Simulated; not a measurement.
The numbers below are computed, except where a source is named.
Species: Pt. Configuration: [Xe] 4f14 5d9 6s1. Code: a radial shooting solver on a logarithmic mesh with Libxc functionals. Model: Dirac Kohn-Sham, RPBE, spin-unpolarised, spherical densities, point nucleus; open shells fill j = l - 1/2 first.

Normalised radial functions P(r) = r R(r) (large component), r in bohr:

```
   r/bohr * 5d5/2 (the largest magnitude, 0.824, reaches the edge; | marks zero)
 0.003757                             *
  0.00612                             *
  0.00989                             *
  0.01611                             *
  0.02604                             |*
  0.04208                             |  *
  0.06855                             |     *
   0.1108                             |       *
    0.179                             |  *
   0.2916                   *         |
   0.4713                     *       |
   0.7678                             |             *
    1.241                             |                          *
    2.005                             |                   *
    3.267                             |        *
    5.279                             | *
    8.532                             *
     13.9                             *
```

5d5/2: eigenvalue -5.535 eV, 2 radial nodes at r = 0.198, 0.580 bohr, <r> = 1.74 bohr, 90 % of the charge inside 2.79 bohr.

Run time: the calculation behind this needed 0.28 s of wall time on one thread (processor not recorded).
